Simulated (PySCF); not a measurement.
The group X on silaethenyl-X is varied. All species are isolated molecules in the gas phase. One relaxed conformer stands for each flexible species; it need not be the lowest. Strings in code marks are SMILES.

The four lowest singlet excitations (Tamm–Dancoff). The numbers are results of PBE-D3(BJ)/def2-TZVP // PBE0-D3(BJ)/def2-TZVP (PySCF), not measurements. Excitations are Tamm–Dancoff values on a coarser integration grid. The basis has no diffuse functions, so Rydberg states are missing or too high.

| state | energy (eV) | wavelength (nm) | oscillator strength |
|---|---|---|---|
| S1 | 5.63 | 220 | 0.319 |
| S2 | 6.01 | 206 | 0.000 |
| S3 | 6.15 | 202 | 0.058 |
| S4 | 6.68 | 185 | 0.000 |

Question: Identify which member gives these states.
A) `C=[SiH]N`
B) `C=[SiH2]`
C) `C=[SiH]NC` (C–Si–N–C torsion 0°)
D) `C=[SiH]SC` (C–Si–S–C torsion 0°)

Answer: B, `C=[SiH2]`
